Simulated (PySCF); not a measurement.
Co(Cp)(CO)2 (C7H5CoO2), SMILES [O+]#[C-]->[Co+]<-[C-]#[O+].c1cc[cH-]c1 (of its parts, which are bonded in the computed structure), neutral, multiplicity 1.

Coordinates come from a r2SCAN-D4/def2-SVP optimisation. The multiplicity is an assumed one; no other spin state was optimised. The isomer is the one that the SMILES or the coordinates give; other isomers of the formula were not compared.

These are PBE0/def2-SVP (PySCF) values and carry that method's errors.

The molecule is in vacuum.

Task: Estimate the frontier levels, gap, dipole moment and polarisability. (Estimate from the structure and the level; the computed values follow.)

Result: 
* **highest occupied level**: -6.02 eV
* **lowest empty level**: -0.87 eV
* **orbital gap**: 5.15 eV
* **dipole moment**: 2.43 D
* **quadrupole, principal values (traceless, Buckingham form, about the centre of nuclear charge)**: -7.61, 1.11, 6.50 D·Å
* **mean static polarisability**: 93.5 bohr³ (13.86 Å³)
* **polarisability, principal values**: 69.7, 100.5, 110.3 bohr³
